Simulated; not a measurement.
Values are calculated unless marked as measured or tabulated.
Shift of the 1s eigenvalue on ionisation to the NIST ground configuration of the next ion, ion minus parent (eV) across the periodic table, ions of charge +4 in their NIST ground configurations, period by period with the f blocks last; some elements are not shown. Code: a radial shooting solver on a logarithmic mesh with Libxc functionals. Model: Dirac Kohn-Sham, PBE, spin-unpolarised, spherical densities, finite nucleus; open shells are shared between the two j in proportion to 2j + 1; Fermi nuclear charge, rms radius of each element as measured or else 0.836 A^(1/3) + 0.57 fm.

C -83.93  N -31.46  O -34.75  F -40.29  Ne -42.50
Mg -46.68  Al -48.71  Si -50.70  P -20.34  S -21.65  Cl -22.04  Ar -23.16
K -24.27  Ca -25.38  Sc -26.47  Ti -27.57  V -24.06  Cr -24.63  Mn -25.20  Fe -25.78  Co -26.35  Ni -26.93  Cu -27.50  Zn -28.07  Ga -28.64  Ge -29.20  As -17.57  Se -18.34  Br -17.59  Kr -18.26
Rb -18.92  Sr -19.58  Zr -20.89  Nb -17.29  Mo -17.78  Tc -18.29  Ru -18.79  Rh -19.30  Pd -19.81  Ag -20.32  Cd -20.83  In -21.34  Sn -21.85  Sb -14.66  Te -15.16  I -14.28  Xe -14.73
Cs -15.18  Ba -15.63  Lu -24.37  Hf -24.52  Ta -15.58  W -15.94  Re -16.30  Os -16.65  Ir -17.02  Pt -17.38  Au -17.75  Hg -18.11  Tl -18.48  Pb -18.85  Bi -14.12  Po -14.53  At -13.14  Rn -13.48
Fr -13.83  Ra -14.17  Lr -20.20  Rf -20.44  Db -13.76  Sg -14.03  Bh -14.30  Hs -14.58
La -16.08  Ce -16.52  Pr -22.63  Nd -16.81  Pm -16.98  Sm -22.97  Eu -17.35  Gd -17.54  Tb -17.73  Dy -17.93  Ho -18.12  Er -18.32  Tm -18.52  Yb -18.72
Ac -14.52  Th -14.86  Pa -17.17  U -17.40  Np -17.64  Pu -17.89  Am -18.14  Cm -18.40  Bk -18.66  Cf -18.92  Es -19.18  Fm -19.44  Md -19.69  No -19.95

Cost: 202 timed runs behind this needed 0.01 to 2.2 s of wall time each (median 0.1 s), on one thread (processor not recorded).
